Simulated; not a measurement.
All-electron atom: Br+ in [Ar] 3d10 4s2 4p4. All-electron calculation, Dirac Kohn-Sham, LDA (Slater exchange, Perdew-Wang correlation), spin-unpolarised, spherical densities, finite nucleus; open shells fill j = l - 1/2 first; Fermi nuclear charge, rms radius 4.1629 fm. Program: a radial shooting solver on a logarithmic mesh with Libxc functionals.

Normalised radial functions P(r) = r R(r) (large component), r in bohr:

r          3d3/2   3d5/2    4p3/2
0.002147  0.0000  0.0000   0.0007
0.002819  0.0000  0.0000   0.0011
0.00367   0.0000  0.0000   0.0019
0.004817  0.0001  0.0001   0.0031
0.006273  0.0002  0.0002   0.0052
0.008168  0.0004  0.0004   0.0085
0.01072   0.0009  0.0008   0.0139
0.01396   0.0018  0.0016   0.0221
0.01832   0.0038  0.0035   0.0352
0.02386   0.0078  0.0073   0.0539
0.03132   0.0160  0.0152   0.0810
0.04078   0.0315  0.0301   0.1156
0.05353   0.0616  0.0594   0.1577
0.0697    0.1140  0.1107   0.1978
0.09149   0.2056  0.2008   0.2231
0.1191    0.3452  0.3386   0.2105
0.1564    0.5498  0.5414   0.1356
0.2036    0.7968  0.7874  -0.0044
0.2651    1.0509  1.0417  -0.1829
0.348     1.2453  1.2382  -0.3324
0.4532    1.2929  1.2896  -0.3526
0.5948    1.1640  1.1652  -0.1892
0.7745    0.9035  0.9079   0.1175
1.017     0.5835  0.5892   0.4721
1.324     0.3122  0.3171   0.7180
1.738     0.1272  0.1302   0.7757
2.263     0.0391  0.0404   0.6452
2.97      0.0077  0.0081   0.4115
3.867     0.0010  0.0010   0.1998
5.076     0.0001  0.0001   0.0663
6.609     0.0000  0.0000   0.0147

3d3/2: eigenvalue -78.709 eV, 0 radial nodes, <r> = 0.588 bohr, 90 % of the charge inside 0.970 bohr. 3d5/2: eigenvalue -77.620 eV, 0 radial nodes, <r> = 0.592 bohr, 90 % of the charge inside 0.977 bohr. 4p3/2: eigenvalue -17.389 eV, 2 radial nodes at r = 0.202, 0.707 bohr, <r> = 1.97 bohr, 90 % of the charge inside 2.99 bohr.

Time and hardware: the calculation behind this took 0.13 s of wall time on one thread (processor not recorded).
